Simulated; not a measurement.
Reaction (redistribution): `[SiH3][SbH2]` + `BCC(C)N` → `C[CH](N)[SbH2]` + `BC[SiH3]`

Program: an electronic-structure code. Geometries: PBE0-D4/def2-TZVP. ΔE: electronic, gas phase. CCSD(T)/CBS adds triple-zeta CCSD(T) − MP2 to the extrapolated MP2 energy (def2 sets, frozen cores). DFT in def2-TZVPP. def2 core potentials past Kr. For Sb outer-core shells are correlated without core-valence functions, which leaves a few kJ/mol of doubt a bond. One conformer a species, not always the lowest.

`[SiH3][SbH2]`:

Z-matrix (Å, degrees):
```
Si
Sb 1 2.574
H 1 1.485 2 112.8
H 1 1.487 2 108.7 3 -121.0
H 1 1.487 2 108.6 3 121.0
H 2 1.708 1 90.9 3 -46.0
H 2 1.709 1 91.0 3 45.5
```

`BCC(C)N`:

```xyz
15

B    -1.021    1.659    0.895
C     0.232    0.771    0.715
C     0.060   -0.616    0.116
C    -0.337   -0.525   -1.353
N     1.266   -1.401    0.356
H    -2.127    1.199    0.836
H    -0.902    2.821    1.164
H     1.046    1.314    0.213
H     0.600    0.665    1.754
H    -0.752   -1.116    0.658
H    -0.468   -1.519   -1.788
H     0.438   -0.006   -1.928
H    -1.276    0.023   -1.482
H     1.182   -2.318   -0.069
H     2.061   -0.951   -0.086
```

`C[CH](N)[SbH2]`:

Z-matrix (Å, degrees):
```
C
C 1 1.513
H 1 1.091 2 111.4
H 1 1.095 2 109.8 3 -120.7
H 1 1.094 2 111.1 3 119.9
N 2 1.446 1 110.3 3 176.2
Sb 2 2.221 1 112.4 3 -58.0
H 2 1.093 1 109.5 3 57.7
H 6 1.013 2 111.4 1 61.7
H 6 1.012 2 112.5 1 -176.9
H 7 1.713 2 91.5 1 -52.1
H 7 1.713 2 96.8 1 39.6
```

`BC[SiH3]`:

Cartesian coordinates in Å:
```
B 0.845 -1.262 -0.174
C 0.230 -0.005 -0.798
Si -0.718 0.872 0.591
H 1.917 -1.219 0.358
H 0.231 -2.291 -0.143
H -0.525 -0.192 -1.567
H 0.952 0.741 -1.142
H 0.203 1.282 1.682
H -1.368 2.086 0.032
H -1.768 -0.012 1.160
```

```tsv
level	ΔE (kcal/mol)
PBE-D4	3.6
r2SCAN-D4	3.6
ωB97M-V	4.3
HF/def2-TZVPP	7.3
MP2/def2-TZVPP	2.3
SCS-MP2/def2-TZVPP	2.6
CCSD/def2-TZVPP	4.3
HF/def2-QZVPP	7.1
```

Question: What does CCSD(T)/CBS give? (Estimate.)

Answer: the program gave: +3.6 kcal/mol. The listed levels differ from it by 0.0, 0.0, 0.7, 3.7, -1.3, -1.0, 0.7, 3.5 kcal/mol.

Largest T1 diagnostic among the species: 0.014.

From PBE to PBE0 (25 % exact exchange), in def2-TZVPP and without D4, ΔE moves by +1.4 kcal/mol. In def2-TZVPP, CCSD(T) changes the Hartree–Fock value by −3.8 kcal/mol (the triples alone add −0.8 kcal/mol) and MP2 changes it by −5.0 kcal/mol. The D4 term adds −0.8 kcal/mol with B3LYP and −0.4 kcal/mol with PBE0; it sums over pairs of atoms, weighted by their polarisabilities, and B3LYP, whose exchange is more repulsive, gets the larger term.

B3LYP here is the variant with VWN-RPA as its local correlation; programs differ in this.

CCSD(T)/CBS has its own doubt, a few kJ/mol and more with outer-core shells, so smaller differences from it don't rank the levels.

Wall-clock times of runs on species here (7 to 15 atoms): PBE-D4/def2-TZVPP single point (4 runs), 2.4 to 3.7 s each on 2 to 4 threads; r2SCAN-D4/def2-TZVPP single point (4 runs), 3.6 to 7 s each on 2 to 4 threads; B97M-V/def2-TZVPP single point (2 runs), 6.5 to 11 s each on 2 threads; wB97M-V/def2-TZVPP single point (4 runs), 8 to 15 s each on 2 to 4 threads; MP2/def2-QZVPP single point (3 runs), 18 to 43 s each on 2 to 4 threads; CCSD(T)/def2-TZVPP single point (4 runs), 30 s to 17 min each on 2 to 4 threads. The processor was Arm Neoverse V1 (where recorded). Some hosts were shared, and the program was a development build.
